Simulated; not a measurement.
Correlation energies from several functionals, in hartree. Species: Cm84+ [Ne] 3s2; Zn [Ar] 3d10 4s2; Fe3+ [Ar] 3d5. Calculated with a radial shooting solver on a logarithmic mesh with Libxc functionals: non-relativistic Kohn-Sham, LDA (Slater exchange, Perdew-Wang correlation), spin-polarised, spherical densities, point nucleus. Every spin shell is full or empty, so the densities are truly spherical. Functionals are evaluated on that one density, not self-consistently.

[
 {"functional": "PW92", "Cm84+": "-1.7351", "Zn": "-2.6528", "Fe3+": "-2.0226"},
 {"functional": "Wigner", "Cm84+": "-0.67141", "Zn": "-1.5848", "Fe3+": "-1.1361"},
 {"functional": "Chachiyo", "Cm84+": "-1.7290", "Zn": "-2.6118", "Fe3+": "-1.9836"},
 {"functional": "PBE", "Cm84+": "-0.51366", "Zn": "-1.4005", "Fe3+": "-1.0254"},
 {"functional": "LYP", "Cm84+": "-0.62252", "Zn": "-1.4306", "Fe3+": "-1.0528"},
 {"functional": "AM05", "Cm84+": "-1.5685", "Zn": "-2.4414", "Fe3+": "-1.8576"},
 {"functional": "OP (B88)", "Cm84+": "-0.61849", "Zn": "-1.3756", "Fe3+": "-1.0195"},
 {"functional": "TPSS", "Cm84+": "-0.51904", "Zn": "-1.4048", "Fe3+": "-1.0294"},
 {"functional": "Tao-Mo", "Cm84+": "-0.47712", "Zn": "-1.3356", "Fe3+": "-0.96826"}
]

Cost: 3 timed runs behind this took 0.08 to 0.16 s of wall time each, on one thread (processor not recorded).
